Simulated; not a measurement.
All-electron atom: Fm2+ in [Rn] 5f12.

All-electron calculation, scalar-relativistic Kohn-Sham, SCAN, spin-polarised, spherical densities, finite nucleus; open shells are filled with parallel spins first (spin-orbit coupling, left out, can overturn this in heavy ions); meta-GGA in the generalised Kohn-Sham scheme; Fermi nuclear charge, rms radius 5.89 fm (estimated from 0.836 A^(1/3) + 0.57 fm). Program: a radial shooting solver on a logarithmic mesh with Libxc functionals.

Energy parts (Ry):
part                        energy
total                  -69394.3518
kinetic                 84793.1157
electron-nucleus      -178508.8985
Hartree                 25424.5113
exchange-correlation    -1103.0804

Orbitals (lengths in bohr, moments of r in powers of bohr; r(max) is where P^2 peaks):
| orbital | occ. | eigenvalue (Ry) | <r^4> | r(max) | <1/r> |
|---|---|---|---|---|---|
| 1s down | 1 | -10489.71 | 1.240e-07 | 0.006917 | 143.8 |
| 1s up | 1 | -10489.71 | 1.240e-07 | 0.006917 | 143.8 |
| 2s up | 1 | -2030.785 | 0.00001622 | 0.04222 | 33.98 |
| 2s down | 1 | -2030.784 | 0.00001622 | 0.04222 | 33.98 |
| 2p up | 3 | -1632.248 | 0.00001625 | 0.03707 | 26.92 |
| 2p down | 3 | -1632.246 | 0.00001625 | 0.03707 | 26.92 |
| 3s up | 1 | -528.0774 | 0.0005697 | 0.1202 | 12.41 |
| 3s down | 1 | -528.0597 | 0.0005697 | 0.1202 | 12.41 |
| 3p up | 3 | -419.1937 | 0.0007308 | 0.1252 | 10.46 |
| 3p down | 3 | -419.1728 | 0.0007308 | 0.1251 | 10.46 |
| 3d up | 5 | -336.3647 | 0.0005735 | 0.1030 | 9.589 |
| 3d down | 5 | -336.3454 | 0.0005735 | 0.1030 | 9.589 |
| 4s up | 1 | -142.2235 | 0.01103 | 0.2669 | 5.433 |
| 4s down | 1 | -142.2087 | 0.01103 | 0.2669 | 5.433 |
| 4p up | 3 | -106.6893 | 0.01603 | 0.2891 | 4.672 |
| 4p down | 3 | -106.6768 | 0.01603 | 0.2891 | 4.672 |
| 4d up | 5 | -74.97984 | 0.01976 | 0.2917 | 4.211 |
| 4d down | 5 | -74.96438 | 0.01975 | 0.2917 | 4.211 |
| 4f up | 7 | -43.01408 | 0.02014 | 0.2499 | 3.868 |
| 4f down | 7 | -42.98881 | 0.02011 | 0.2499 | 3.868 |
| 5s up | 1 | -33.51969 | 0.1806 | 0.5434 | 2.504 |
| 5s down | 1 | -33.43854 | 0.1801 | 0.5431 | 2.507 |
| 5p up | 3 | -22.18181 | 0.3042 | 0.6091 | 2.133 |
| 5p down | 3 | -22.07915 | 0.3042 | 0.6086 | 2.135 |
| 5d up | 5 | -11.30956 | 0.5850 | 0.6775 | 1.796 |
| 5d down | 5 | -11.20129 | 0.5880 | 0.6768 | 1.796 |
| 6s up | 1 | -5.48631 | 4.582 | 1.145 | 1.051 |
| 6s down | 1 | -5.44097 | 4.591 | 1.143 | 1.050 |
| 6p up | 3 | -2.95566 | 12.53 | 1.398 | 0.8010 |
| 6p down | 3 | -2.90924 | 12.76 | 1.400 | 0.7996 |
| 5f up | 7 | -1.49382 | 4.944 | 0.8255 | 1.220 |
| 5f down | 5 | -1.40580 | 5.354 | 0.8284 | 1.210 |

The highest occupied level is 5f down at -19.127 eV. Spin moment in Bohr magnetons: 2. The density falls to 0.001 e/bohr^3 at r = 3.49 bohr. Summed over all electrons, <r^2> = 52.63 bohr^2, which gives a Langevin (diamagnetic) susceptibility term of -41.7 x 10^-6 cm^3/mol. The electron density at the nucleus is 1.367e+07 e/bohr^3 (large components only). The spin density at the nucleus is -40.03 e/bohr^3 (1s 0.00, 2s -2.52, 3s -11.02, 4s 11.51, 5s -47.19, 6s 9.19).

Cost: the run behind this took 0.48 s of wall time on one thread (processor not recorded).
